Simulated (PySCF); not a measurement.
Al2(mu-Br)2(Cl)4 (Al₂Br₂Cl₄), SMILES [Cl][Al]([Cl])[Br].[Cl][Al]([Cl])[Br] (of the two monomers; the molecule is their bridged dimer), neutral, multiplicity 1.

Geometry optimised at PBE0-D3(BJ)/def2-SVP. The isomer is the one that the SMILES or the coordinates give; other isomers of the formula were not compared.

Two levels are set side by side: TDA-PBE/def2-SVPD (PySCF) and TDA-B3LYP/def2-SVPD (PySCF). Vertical, same geometry. The lowest singlet is HOMO→LUMO 98 % with PBE and HOMO→LUMO+1 86 %, HOMO−2→LUMO 13 % with the other functional; states are paired by order. Differences are taken from unrounded values.

```
quantity                              TDA-B3LYP
------------------------------------  ---------
lowest singlet excitation (eV)             6.53
lowest triplet excitation (TDA) (eV)       6.34
```

Task: What does TDA-PBE give, and how far is it from TDA-B3LYP? (An estimate is asked for; the answer gives what the named calculation found.)

Result: 
| quantity | TDA-PBE | TDA-PBE minus TDA-B3LYP |
|---|---|---|
| lowest singlet excitation (eV) | 5.79 | -0.75 |
| lowest triplet excitation (TDA) (eV) | 5.68 | -0.66 |

A lower first singlet is the usual sign of a functional without exact exchange. Differences between two approximate levels are no errors against the true value.

Rough cost on one machine, each run with all the roots and properties that it gave: TDA-B3LYP against TDA-PBE about 5 times.
